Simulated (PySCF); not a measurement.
**Deuteron quadrupole couplings in `C=C1[C@@H](OCC)[C@H]1O[SiH2]F`**

C6H11FO2Si.
Z-matrix (Å and degrees, GFN2-xTB geometry), rows numbered from 1:
```
C 
C   1  1.3087
C   2  1.4788  1  150.57
O   3  1.3908  2  120.73  1    73.12
C   4  1.4149  3  117.06  2   -92.64
C   5  1.5230  4  114.42  3    64.28
C   2  1.4731  1  147.18  3   170.12
O   7  1.3675  2  120.17  3   108.21
Si  8  1.6197  7  128.32  2   -57.59
F   9  1.6090  8   97.77  7   170.47
H   1  1.0791  2  122.51  3     5.16
H   1  1.0786  2  120.98  3  -175.46
H   3  1.0902  2  119.05  7   107.82
H   5  1.0922  4  103.86  3  -175.40
H   5  1.0998  4  109.18  3   -59.39
H   6  1.0866  5  110.00  4    50.11
H   6  1.0865  5  109.39  4   169.89
H   6  1.0864  5  110.66  4   -70.34
H   7  1.0863  2  119.39  3  -107.29
H   9  1.4494  8  114.49  7   -79.72
H   9  1.4536  8  114.53  7    61.23
```

Level: PBE0/pcSseg-1 (PySCF, non-relativistic); Q(2H) = 0.00286 b; rigid geometry, the same for H and D, with no vibrational averaging.

Question: Rank these positions by the coupling χzz of a deuteron there, largest first.
A. H13 (methine hydrogen)
B. H11 (vinylic hydrogen)
C. H18 (methyl hydrogen)
D. H15 (methylene hydrogen)
E. H21 (Si–H hydrogen)
F. H14 (methylene hydrogen)

Answer: B (223 kHz), C (212 kHz), A (205 kHz), F (198 kHz), D (190 kHz), E (112 kHz).

Q: Give the electric field gradient Vzz (the principal value of largest size), its asymmetry and the 2H coupling at each hydrogen.

A: 
```tsv
atom	bonded to	bond length (Å)	Vzz (au)	η	χzz (kHz)
H11	C1	1.079	0.3317	0.04	223
H12	C1	1.079	0.3314	0.03	223
H13	C3	1.090	0.3048	0.12	205
H14	C5	1.092	0.2944	0.07	198
H15	C5	1.100	0.2821	0.08	190
H16	C6	1.087	0.3138	0.02	211
H17	C6	1.087	0.3171	0.02	213
H18	C6	1.086	0.3162	0.02	212
H19	C7	1.086	0.3103	0.11	208
H20	Si9	1.449	0.1685	0.04	113
H21	Si9	1.454	0.1661	0.02	112
```

Q: Average by the element that carries the hydrogen.

A: on C: 209 kHz over 9 positions, mean bond length 1.087 Å; on Si: 112 kHz over 2 positions, mean bond length 1.452 Å.

Q: How does χzz go with the bond length over the 9 C–H bonds?

A: A straight-line fit has a slope of -16.4 kHz for each 0.01 Å, with a correlation coefficient of -0.98, over lengths from 1.079 to 1.100 Å. The longer bonds have the smaller couplings here.

The structure is a single GFN2-xTB conformer in the gas phase; no vibrational or solvent corrections. GFN2-xTB bond lengths can be off by several hundredths of an ångström, more for odd bonds, and the gradients follow them. The small basis limits the accuracy of the gradients.

Run time: the PBE0/pcSseg-1 NMR shielding run behind this (21 atoms in its input) needed 87 s on one thread of Arm Neoverse N1, with a peak memory of 1.1 GiB. The host was shared, so the time is rough.
